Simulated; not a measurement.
# C2H6O ··· C4H8O

The pair of C2H6O (SMILES CCO, atoms 1–9) and C4H8O (SMILES C1CCOC1, atoms 10–22), both closed shells, in one local arrangement (a lower one may exist), relaxed at PBE0-D4/def2-TZVP:

```
atom    x (Å)    y (Å)    z (Å)
  C1  -0.2771   0.4110  -2.9582
  C2   0.5402  -0.7648  -2.4707
  O3  -0.0598  -1.4393  -1.3824
  H4   0.2379   0.9296  -3.7709
  H5  -0.4521   1.1235  -2.1493
  H6  -1.2493   0.0833  -3.3392
  H7   1.5117  -0.4261  -2.1027
  H8   0.7351  -1.4612  -3.2979
  H9  -0.9289  -1.7447  -1.6550
 C10   0.8712  -0.3572   1.7949
 C11   0.5086   1.0028   1.2117
 C12  -1.0088   0.9332   1.2172
 O13  -1.3662   0.1466   2.3442
 C14  -0.2253  -0.5458   2.8321
 H15   1.8710  -0.3923   2.2306
 H16   0.7993  -1.1203   1.0170
 H17   0.9178   1.1666   0.2135
 H18   0.8579   1.8091   1.8636
 H19  -1.4872   1.9122   1.3100
 H20  -1.3741   0.4503   0.3019
 H21  -0.4880  -1.5962   2.9879
 H22   0.0664  -0.1201   3.8017
```

Program: an electronic-structure code. Basis: def2-TZVPPD, with def2-QZVPPD for the basis limit. Cores are frozen in the correlated methods. B3LYP uses VWN-RPA correlation. Extrapolation: Hartree–Fock as exp(−7.88 √X), correlation as X^−2.97. Interaction energies count from these two fragments, frozen as in the pair, with the counterpoise correction; negative means bound.

(1) What is the interaction energy by CCSD(T) at an estimated basis limit (MP2 extrapolated from triple and quadruple zeta, plus CCSD(T) − MP2 in triple zeta)? (To be estimated.)

(2) Which atoms make the shortest contact between the fragments?

The T1 diagnostic stays at or below 0.011.

## Answers

(1) By the calculation: -10.2 kJ/mol. Hartree–Fock alone gives 2.1 kJ/mol at the basis limit, so without correlation the pair would not bind at this distance. It counts from the two fragments frozen as in the pair.

The same quantity by other methods in triple zeta, and each one's difference from that estimate:
```json
{"method": "PBE-D4", "E_int (kJ/mol)": "-10.7", "difference": "-0.5"}
{"method": "revPBE-D4", "E_int (kJ/mol)": "-8.7", "difference": "1.5"}
{"method": "BLYP-D4", "E_int (kJ/mol)": "-9.0", "difference": "1.1"}
{"method": "r2SCAN-D4", "E_int (kJ/mol)": "-9.4", "difference": "0.8"}
{"method": "B97M-V", "E_int (kJ/mol)": "-10.2", "difference": "-0.1"}
{"method": "PBE0-D4", "E_int (kJ/mol)": "-10.2", "difference": "0.0"}
{"method": "B3LYP-D4", "E_int (kJ/mol)": "-9.9", "difference": "0.3"}
{"method": "HSE06-D4", "E_int (kJ/mol)": "-10.1", "difference": "0.1"}
{"method": "wB97X-V", "E_int (kJ/mol)": "-10.5", "difference": "-0.3"}
{"method": "wB97M-V", "E_int (kJ/mol)": "-10.0", "difference": "0.1"}
{"method": "B2PLYP", "E_int (kJ/mol)": "-3.8", "difference": "6.4"}
{"method": "HF", "E_int (kJ/mol)": "2.1", "difference": "12.3"}
{"method": "MP2", "E_int (kJ/mol)": "-9.3", "difference": "0.9"}
{"method": "CCSD", "E_int (kJ/mol)": "-7.5", "difference": "2.6"}
{"method": "CCSD(T)", "E_int (kJ/mol)": "-9.3", "difference": "0.8"}
```
Differences are method less estimate.

(2) O3 and H16, 2.57 Å apart.

Basis-set superposition shift (counterpoise-corrected less uncorrected): CCSD(T) 3.0; MP2 3.0; HF 0.2; PBE0-D4 0.3; wB97M-V 0.3 kJ/mol.

For scale, one of the runs: CCSD(T)/def2-TZVPPD, 540 basis functions, launched by `dft run in.yaml --threads 5 --pin off --events-out ev --progress --plain --max-ram 66560MiB --backend cuda --devices 0, --max-vram 37GiB`. The run took 51 s on 5 CPU threads of an AMD EPYC 7R13 and a share of one NVIDIA H100 (shared host), with 3.4 GiB of host memory at its peak.
